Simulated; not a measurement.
`[F][In]([F])[SeH]` + `[SiH3]C=S` → `S=C[SiH2][SeH]` + `[F][InH][F]`  (formal exchange of groups at the Se–In bond)

Isolated molecules relaxed with PBE0-D4/def2-TZVP; ΔE leaves out vibrations. CCSD(T)/CBS adds triple-zeta CCSD(T) − MP2 to the extrapolated MP2 energy (def2 sets, frozen cores). DFT in def2-TZVPP. def2 core potentials past Kr. For In, Se outer-core shells are correlated without core-valence functions, which leaves a few kJ/mol of doubt a bond. Scalar relativity is left out up to krypton. One conformer a species, not always the lowest.

```tsv
level	ΔE (kJ/mol)
r2SCAN	33.2
HF/def2-TZVPP	46.4
```

Task: What does CCSD(T)/CBS give? (Best estimate.)

Result: the program gave: +36.7 kJ/mol. The listed levels differ from it by -3.5, 9.7 kJ/mol.

Largest T1 diagnostic among the species: 0.017.

In def2-TZVPP, CCSD(T) changes the Hartree–Fock value by −10.4 kJ/mol (the triples alone add −0.8 kJ/mol) and MP2 changes it by −11.5 kJ/mol. The D4 term adds −4.7 kJ/mol with B3LYP and −2.6 kJ/mol with PBE0; it sums over pairs of atoms, weighted by their polarisabilities, and B3LYP, whose exchange is more repulsive, gets the larger term.

B3LYP here is the variant with VWN-RPA as its local correlation; programs differ in this.

CCSD(T)/CBS has its own doubt, a few kJ/mol and more with outer-core shells, so smaller differences from it don't rank the levels.

Wall-clock times of runs on species here (4 to 8 atoms): PBE0-D4/def2-TZVPP single point (4 runs), 2.3 to 3.2 s each on 2 to 4 threads; PBE0-D4/def2-TZVP vibrational analysis (3 runs), 33 to 89 s each on 2 threads. They ran on AMD EPYC 7R13 or Arm Neoverse V1 (where recorded). Some hosts were shared, so the times are rough. The program was a development build.
